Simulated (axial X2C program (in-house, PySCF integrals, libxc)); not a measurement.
# Worked dissociation energy of AtS⁺: HF, without spin–orbit coupling

Calculated with an in-house all-electron X2C program for linear molecules (integrals from PySCF). Spin-free means the one-electron spin-free X2C Hamiltonian. Basis: At dyall-cv3z [12s14p10d5f1g], S dyall-av3z [9s8p3d2f] (cores contracted in-house); Gaussian nuclei, density fitting, unrestricted open shells. Masses: At 209.987 u, S 31.972 u.

Molecular state: M_S = 1, Λ = 0 (beyond evenly filled blocks: π+α, π-α).

| Item | Value |
| --- | --- |
| E(At+) (2M_S = 2, M_L = 0) | -22867.143679 hartree |
| E(S) (2M_S = 2, M_L = 0) | -398.597542 hartree |
| E(AtS⁺) at Re | -23265.789768 hartree |
| ωe | 368.3 cm⁻¹ |
| ωexe | 2.74 cm⁻¹ |

Work out De and D0.

De = -22867.143679 + (-398.597542) − (-23265.789768) = 0.04855 hartree = 1.321 eV. The zero-point energy is ωe/2 − ωexe/4 = 183 cm⁻¹ = 0.023 eV, so D0 = 1.298 eV.

The state is a single determinant with fixed occupations, the lowest that a limited PBE0 search found. De is counted from the lowest determinant-based energies of the atoms at the same level, without counterpoise correction. Other states lie close and PBE0, whose exact exchange favours high spin, may order them wrongly; the determinant shown need not be the ground state. The nearest other spin-free determinant of the search, M_S = 0, Λ = 2, lies 0.71 eV up at the distance of the search. The determinant is spin-polarised beyond a pure state at some levels (its spin-free form has ⟨S²⟩ too high), which makes Re and μ there less reliable. Spin-free De lacks the spin–orbit lowering of the heavy p-block atom, a tenth of an eV or more for 4p and 5p, up to an eV for 6p and one to two eV for 7p atoms, less what an open-shell molecule gains itself.

Hartree–Fock lacks correlation and underbinds, often by eV.

Each atomic determinant is the lowest at this level and need not be a pure term. Totals compare only within one Hamiltonian and basis.

The calculation behind this (2 atoms in its input) took 5 s of wall time on one thread (processor not recorded).
